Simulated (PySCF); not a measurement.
Computed with r2SCAN-D4/def2-TZVP in PySCF. Isolated molecules, 0 K electronic values unless said otherwise. One relaxed conformer stands for a flexible species; it need not be the lowest. Excitations are Tamm–Dancoff values on a coarser integration grid. The basis has no diffuse functions, so Rydberg states are missing or too high.

Reference species (SMILES): `[SiH3]CO` (H–O–C–Si torsion 60°) (neutral, multiplicity 1).

```json
{
  "T1 excitation (TDA)": "6.11 eV",
  "HOMO–LUMO gap": "6.50 eV",
  "S1 excitation (TDA)": "6.55 eV",
  "S1 oscillator strength": "0.016"
}
```

Changed species: `[SiH2](C)O` (C–Si–O–H torsion 70°).

**Question.** Give the shifts of the T1 excitation (TDA), HOMO–LUMO gap, S1 excitation (TDA) and S1 oscillator strength.

**Answer.** the T1 excitation (TDA) rises by 0.95 eV, to 7.06 eV; the HOMO–LUMO gap rises by 0.97 eV, to 7.47 eV; the S1 excitation (TDA) goes up by 0.94 eV, to 7.49 eV; the S1 oscillator strength stays essentially unchanged.
